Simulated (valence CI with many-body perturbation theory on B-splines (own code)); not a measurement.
## Pa LXXXV: electric-dipole lines

Computed by relativistic CI+MBPT: five valence electrons over a frozen Dirac-Fock core [He], a basis of 11 s, 11 p, 10 d, 8 f, 5 g, 2 h functions for each j, with the one-electron correlation potential Σ1 (screened to all orders), the two-electron term Σ2, the three-electron term Σ3, Breit, model QED; selected single and double excitations, second order for the rest, scaled by the run's own slope (own B-spline code, finite nucleus).

No measured spectrum was set against this ion. As an estimate, large intervals hold to a few tenths of a per cent, small ones and those within an open d or f shell to about a per cent. Among the levels kept, up to 7300 cm⁻¹ of a level comes from second order outside the variational space, and about a tenth of that is noise between levels of different J, which matters for small intervals.

Lines 101 to 150 of 600 in falling wavelength, among levels below 23011 eV, chosen from the strongest by gf and those to the six lowest levels. Wavelengths and rates use the calculated energies. Electric multipoles are in the length gauge with retardation, E1 and E2 with the static RPA response of the core. Weak lines are less certain than strong ones. Lines between different terms over intervals too small for the method are left out, as are lines whose strength nearly cancels. The highest levels of a list are the least certain.

Levels are named by their leading jj configuration (3d3/2^4 stands for four electrons in 3d with j = 3/2), which in mixed levels can hold well under half, so a name can repeat and another be missing. Letters in brackets count levels of one name in rising energy.

| λ vac (nm) | Upper | Lower | A (s⁻¹) | log gf | Branch % |
| --- | --- | --- | --- | --- | --- |
| 0.9999 | (2s 2p1/2 2p3/2^2 3d3/2) J=7/2 [a] | (2s 2p1/2 2p3/2^2 3p1/2) J=5/2 [a] | 7.60e+12 | -0.04 | 0.5 |
| 0.9994 | (2s 2p1/2^2 2p3/2 3p3/2) J=5/2 [b] | (2s 2p1/2^2 2p3/2 3s) J=3/2 [b] | 1.10e+13 | -0.01 | 1.8 |
| 0.9994 | (2s 2p1/2 2p3/2^2 3d3/2) J=9/2 | (2s 2p1/2 2p3/2^2 3p1/2) J=7/2 | 8.35e+12 | 0.10 | 14.2 |
| 0.9993 | (2s^2 2p1/2 2p3/2 3d3/2) J=7/2 | (2s^2 2p1/2 2p3/2 3p1/2) J=5/2 | 8.37e+12 | 0.00 | 5.7 |
| 0.9992 | (2s 2p1/2 2p3/2^2 3p3/2) J=9/2 | (2s 2p1/2 2p3/2^2 3s) J=7/2 | 6.98e+12 | 0.02 | 29.1 |
| 0.9987 | (2s^2 2p1/2 2p3/2 3d3/2) J=3/2 [a] | (2s^2 2p1/2 2p3/2 3p1/2) J=1/2 | 4.65e+12 | -0.56 | 0.4 |
| 0.9986 | (2s 2p1/2 2p3/2^2 3d3/2) J=3/2 [a] | (2s 2p1/2 2p3/2^2 3p1/2) J=3/2 [a] | 6.74e+12 | -0.39 | 1.2 |
| 0.9986 | (2s 2p1/2^2 2p3/2 3d3/2) J=1/2 [a] | (2s 2p1/2^2 2p3/2 3p1/2) J=3/2 [a] | 8.66e+12 | -0.59 | 2.2 |
| 0.9984 | (2s 2p1/2 2p3/2^2 3d3/2) J=1/2 [b] | (2s 2p1/2 2p3/2^2 3p1/2) J=1/2 [b] | 6.69e+12 | -0.70 | 0.6 |
| 0.9984 | (2s 2p1/2 2p3/2^2 3d3/2) J=3/2 [d] | (2s 2p1/2 2p3/2^2 3p1/2) J=3/2 [b] | 3.46e+12 | -0.68 | 0.4 |
| 0.9976 | (2s 2p1/2 2p3/2^2 3p3/2) J=5/2 [c] | (2s 2p1/2 2p3/2^2 3s) J=3/2 [b] | 1.57e+12 | -0.85 | 0.2 |
| 0.9976 | (2s 2p1/2 2p3/2^2 3d3/2) J=1/2 [a] | (2s 2p1/2 2p3/2^2 3p1/2) J=3/2 [a] | 8.61e+12 | -0.59 | 0.9 |
| 0.9972 | (2s 2p1/2 2p3/2^2 3p3/2) J=1/2 [b] | (2s 2p1/2 2p3/2^2 3s) J=1/2 [b] | 4.58e+12 | -0.86 | 2.3 |
| 0.9969 | (2s 2p1/2 2p3/2^2 3d3/2) J=3/2 [d] | (2s 2p1/2 2p3/2^2 3p1/2) J=1/2 [b] | 3.64e+12 | -0.66 | 0.4 |
| 0.9965 | (2s 2p1/2 2p3/2^2 3p3/2) J=5/2 [d] | (2s 2p1/2 2p3/2^2 3s) J=5/2 [c] | 2.93e+12 | -0.58 | 1.0 |
| 0.9964 | (2s^2 2p1/2 2p3/2 3p3/2) J=1/2 [a] | (2s^2 2p1/2 2p3/2 3s) J=1/2 | 7.88e+12 | -0.63 | 37.7 |
| 0.9959 | (2s 2p1/2 2p3/2^2 3d3/2) J=5/2 [d] | (2s 2p1/2 2p3/2^2 3p1/2) J=3/2 [c] | 7.47e+12 | -0.18 | 1.8 |
| 0.9957 | (2s 2p1/2 2p3/2^2 3p3/2) J=3/2 [d] | (2s 2p1/2 2p3/2^2 3s) J=3/2 [d] | 3.96e+12 | -0.63 | 0.7 |
| 0.9956 | (2s 2p1/2^2 2p3/2 3d3/2) J=1/2 [b] | (2s 2p1/2^2 2p3/2 3p1/2) J=1/2 | 7.46e+12 | -0.65 | 0.9 |
| 0.9955 | (2s 2p1/2 2p3/2^2 3d3/2) J=5/2 [a] | (2s 2p1/2 2p3/2^2 3p1/2) J=3/2 [a] | 3.79e+12 | -0.47 | 0.4 |
| 0.9945 | (2s 2p1/2 2p3/2^2 3p3/2) J=3/2 [b] | (2s 2p1/2 2p3/2^2 3s) J=5/2 [b] | 7.24e+12 | -0.37 | 0.7 |
| 0.9939 | (2s^2 2p3/2^2 3d5/2) J=7/2 | (2s 2p1/2 2p3/2^2 3s) J=7/2 | 3.30e+12 | -0.41 | 2.3 |
| 0.9927 | (2s^2 2p1/2 2p3/2 3p3/2) J=7/2 | (2s^2 2p1/2 2p3/2 3s) J=5/2 | 1.24e+13 | 0.17 | 57.4 |
| 0.9924 | (2s^2 2p1/2 2p3/2 3p3/2) J=3/2 [a] | (2s^2 2p1/2 2p3/2 3s) J=1/2 | 3.20e+12 | -0.72 | 14.8 |
| 0.9918 | (2s^2 2p3/2^2 3p3/2) J=7/2 | (2s^2 2p3/2^2 3s) J=5/2 | 1.26e+13 | 0.17 | 42.7 |
| 0.9917 | (2s^2 2p1/2 2p3/2 3d5/2) J=7/2 [b] | (2s 2p1/2^2 2p3/2 3s) J=5/2 | 3.33e+12 | -0.41 | 0.1 |
| 0.9913 | (2s^2 2p3/2^2 3p3/2) J=5/2 | (2s^2 2p3/2^2 3s) J=5/2 | 6.62e+12 | -0.23 | 21.7 |
| 0.9907 | (2s 2p1/2 2p3/2^2 3p3/2) J=7/2 [a] | (2s 2p1/2 2p3/2^2 3s) J=5/2 [a] | 1.23e+13 | 0.16 | 12.0 |
| 0.9906 | (2s^2 2p1/2 2p3/2 3d3/2) J=1/2 [a] | (2s^2 2p1/2 2p3/2 3p1/2) J=1/2 | 7.61e+12 | -0.65 | 1.0 |
| 0.9896 | (2s^2 2p1/2 2p3/2 3p3/2) J=5/2 [a] | (2s^2 2p1/2 2p3/2 3s) J=3/2 [a] | 1.23e+13 | 0.03 | 64.7 |
| 0.9880 | (2s 2p1/2 2p3/2^2 3d3/2) J=7/2 [b] | (2s 2p1/2 2p3/2^2 3p1/2) J=7/2 | 4.68e+12 | -0.26 | 0.1 |
| 0.9878 | (2s 2p1/2 2p3/2^2 3p3/2) J=3/2 [d] | (2s 2p1/2 2p3/2^2 3s) J=1/2 [b] | 4.99e+12 | -0.53 | 0.9 |
| 0.9878 | (2s 2p1/2^2 2p3/2 3p3/2) J=5/2 [a] | (2s 2p1/2^2 2p3/2 3s) J=3/2 [a] | 4.85e+12 | -0.37 | 0.6 |
| 0.9878 | (2s 2p1/2 2p3/2^2 3p3/2) J=5/2 [d] | (2s 2p1/2 2p3/2^2 3s) J=3/2 [c] | 6.96e+12 | -0.21 | 2.5 |
| 0.9864 | (2s 2p1/2 2p3/2^2 3p3/2) J=5/2 [d] | (2s 2p1/2 2p3/2^2 3s) J=3/2 [b] | 1.33e+12 | -0.93 | 0.5 |
| 0.9857 | (2s 2p1/2 2p3/2^2 3p3/2) J=3/2 [c] | (2s 2p1/2 2p3/2^2 3s) J=1/2 [a] | 1.14e+13 | -0.18 | 2.5 |
| 0.9855 | (2s 2p1/2 2p3/2^2 3p3/2) J=5/2 [a] | (2s 2p1/2 2p3/2^2 3s) J=5/2 [a] | 6.81e+12 | -0.23 | 1.4 |
| 0.9849 | (2s^2 2p1/2 2p3/2 3d3/2) J=5/2 [b] | (2s^2 2p1/2 2p3/2 3p1/2) J=5/2 | 2.86e+12 | -0.60 | 0.1 |
| 0.9842 | (2s 2p1/2 2p3/2^2 3p3/2) J=3/2 [e] | (2s 2p1/2 2p3/2^2 3s) J=3/2 [d] | 1.92e+12 | -0.95 | 0.3 |
| 0.9841 | (2s 2p1/2 2p3/2^2 3p3/2) J=5/2 [e] | (2s 2p1/2 2p3/2^2 3s) J=5/2 [c] | 1.88e+12 | -0.79 | 0.6 |
| 0.9837 | (2s 2p1/2^2 2p3/2 3p3/2) J=1/2 [a] | (2s 2p1/2^2 2p3/2 3s) J=3/2 [a] | 1.06e+13 | -0.51 | 1.0 |
| 0.9835 | (2s 2p1/2 2p3/2^2 3d3/2) J=3/2 [e] | (2s 2p1/2 2p3/2^2 3p1/2) J=3/2 [c] | 1.88e+12 | -0.96 | 0.0 |
| 0.9833 | (2s 2p1/2^2 2p3/2 3p3/2) J=7/2 | (2s 2p1/2^2 2p3/2 3s) J=5/2 | 8.28e+12 | -0.02 | 0.6 |
| 0.9832 | (2s 2p1/2 2p3/2^2 3d3/2) J=5/2 [b] | (2s 2p1/2 2p3/2^2 3p1/2) J=7/2 | 2.14e+12 | -0.73 | 0.1 |
| 0.9823 | (2s 2p1/2 2p3/2^2 3d3/2) J=5/2 [e] | (2s 2p1/2 2p3/2^2 3p1/2) J=5/2 [c] | 3.04e+12 | -0.58 | 0.1 |
| 0.9821 | (2s 2p1/2 2p3/2^2 3p3/2) J=3/2 [a] | (2s 2p1/2 2p3/2^2 3s) J=3/2 [a] | 6.36e+12 | -0.43 | 0.7 |
| 0.9807 | (2s^2 2p3/2^2 3p3/2) J=3/2 [b] | (2s^2 2p3/2^2 3s) J=1/2 | 1.13e+13 | -0.18 | 37.1 |
| 0.9807 | (2s 2p1/2 2p3/2^2 3p3/2) J=7/2 [b] | (2s 2p1/2 2p3/2^2 3s) J=7/2 | 3.96e+12 | -0.34 | 1.5 |
| 0.9805 | (2s^2 2p3/2^2 3d5/2) J=5/2 [a] | (2s 2p1/2 2p3/2^2 3s) J=5/2 [b] | 1.82e+12 | -0.80 | 0.0 |
| 0.9800 | (2s 2p1/2^2 2p3/2 3p3/2) J=3/2 [b] | (2s 2p1/2^2 2p3/2 3s) J=3/2 [b] | 5.73e+12 | -0.48 | 1.1 |

Timing: the calculation behind this took 2.3 min of wall time on one thread of Arm Neoverse V1. The host was shared with other jobs.
